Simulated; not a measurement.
`O[SiH2]C[SiH2]Cl` → `OC[SiH2]Cl` + `[SiH2]`  (silylene formation by 1,1-elimination)

Gas-phase electronic energies from the program, PBE0-D4/def2-TZVP geometries. CCSD(T)/CBS adds triple-zeta CCSD(T) − MP2 to the extrapolated MP2 energy (def2 sets, frozen cores). This one scheme is used for every species. Functionals use def2-TZVPP. Each species was taken in one conformer, which may not be the lowest.

`O[SiH2]C[SiH2]Cl`:

Cartesian coordinates in Å:
```
O 1.828 -1.014 -0.566
Si 1.268 0.538 -0.594
C -0.286 0.730 0.428
Si -1.487 -0.673 0.221
Cl -3.287 -0.202 1.116
H 2.269 -1.327 0.224
H 2.308 1.483 -0.099
H 0.962 0.817 -2.017
H -0.779 1.662 0.128
H -0.036 0.825 1.490
H -1.768 -0.935 -1.210
H -0.991 -1.904 0.878
```

`OC[SiH2]Cl`:

```xyz
9

O    -1.371   -0.460    0.982
C     0.032   -0.308    0.865
Si    0.557    0.084   -0.899
Cl   -0.553    1.732   -1.472
H    -1.790    0.331    0.630
H     0.481   -1.260    1.166
H     0.422    0.454    1.554
H     1.995    0.440   -0.988
H     0.228   -1.013   -1.837
```

`[SiH2]`:

```xyz
3

Si   -0.361   -0.557   -0.256
H    -0.504    0.956   -0.382
H     0.864   -0.399    0.638
```

```
        level  ΔE (kcal/mol)
      PBE0-D4          107.4
MP2/CBS(def2)          114.7
```

What does CCSD(T)/CBS give? (Best estimate.)

The program gave: +107.3 kcal/mol. The listed levels differ from it by 0.1, 7.4 kcal/mol.

Largest T1 diagnostic among the species: 0.014.

From PBE to PBE0 (25 % exact exchange), in def2-TZVPP and without D4, ΔE moves by +4.2 kcal/mol. The D4 term adds +3.5 kcal/mol with B3LYP and +1.9 kcal/mol with PBE0; it sums over pairs of atoms, weighted by their polarisabilities, and B3LYP, whose exchange is more repulsive, gets the larger term.

CCSD(T)/CBS has its own doubt, a few kJ/mol and more with outer-core shells, so smaller differences from it don't rank the levels.

B3LYP here is the variant with VWN-RPA as its local correlation; programs differ in this.

Wall-clock times of runs on species here (3 to 12 atoms): PBE0-D4/def2-TZVPP single point (3 runs), 0.25 to 5.5 s each on 2 to 4 threads; PBE0-D4/def2-TZVP relaxation (3 runs), 1.3 to 67 s each on 2 to 4 threads; PBE0-D4/def2-TZVP vibrational analysis (2 runs), 0.9 s to 2.5 min each on 2 threads; CCSD(T)/def2-TZVPP single point (3 runs), 0.35 s to 4.1 min each on 2 to 4 threads. They ran on Arm Neoverse V1 or Arm Neoverse V2 (where recorded). Some hosts were shared, so the times are rough. The program was a development build.
